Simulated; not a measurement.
Excited configurations of neutral radium: one electron is placed in a higher orbital outside [Rn] 7s1. The ground configuration is [Rn] 7s2. Method: scalar-relativistic Kohn-Sham, SCAN, spin-unpolarised, spherical densities, finite nucleus; meta-GGA in the generalised Kohn-Sham scheme; Fermi nuclear charge, rms radius 5.7211 fm; computed with a radial shooting solver on a logarithmic mesh with Libxc functionals. Excitation = E - E(ground); binding = E(ion) - E, where the ion is the core of charge +1; n* = 1/sqrt(2 binding) in atomic units, and the quantum defect is n - n*.

| outer orbital | excitation (eV) | binding (eV) | n* | quantum defect | eigenvalue (eV) | <r> (bohr) |
|---|---|---|---|---|---|---|
| 5f | 4.561 | 0.869 | 3.958 | 1.042 | -0.359 | 16.38 |
| 6d | 2.170 | 3.259 | 2.043 | 3.957 | -1.019 | 4.575 |
| 6f | 4.779 | 0.650 | 4.576 | 1.424 | -0.306 | 25.95 |
| 7p | 2.388 | 3.042 | 2.115 | 4.885 | -1.627 | 6.545 |
| 7d | 4.163 | 1.266 | 3.278 | 3.722 | -0.636 | 13.13 |

The Delta-SCF ionisation energy is 5.429 eV (NIST Atomic Spectra Database: 5.278 eV, measured). Self-interaction in the functional shifts the binding energies and quantum defects, so they are the method's values and not measured ones. Spin polarisation and multiplet splitting are left out, so open shells lie too high by an amount that depends on their filling.

Beside tabulated values, note that spin-unpolarised runs miss the spin-polarisation part of the exchange energy of open shells, and scalar-relativistic runs lack spin-orbit coupling.

Cost: 7 timed runs behind this took 0.14 to 0.46 s of wall time each (median 0.2 s), on one thread (processor not recorded).
